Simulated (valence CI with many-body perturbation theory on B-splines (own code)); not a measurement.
## Which ion has this spectrum?

A relativistic CI+MBPT calculation for an atom or ion with 71 electrons gives these levels (cm⁻¹):

```csv
J,Parity,E,g
3/2,even,0,0.76
5/2,even,404993,1.06
3/2,even,419303,1.16
9/2,even,435251,1.03
1/2,even,435365,1.77
7/2,even,436389,1.03
5/2,even,503325,1.20
7/2,even,834760,1.15
9/2,even,850940,1.13
3/2,even,861211,1.10
1/2,even,869763,1.55
5/2,even,870124,1.34
11/2,even,877607,1.09
7/2,even,899408,1.08
```

The energies are calculated, and their last digits are not significant.

(1) Which is it?
A. Ts46+
B. Mc44+
C. Og47+
D. Fl43+

Results:

(1) A. Ts46+, ground level (5d3/2^3) J=3/2.

The calculation behind this took 73 s of wall time on one thread of Arm Neoverse V1. The host was shared, so the time is rough.
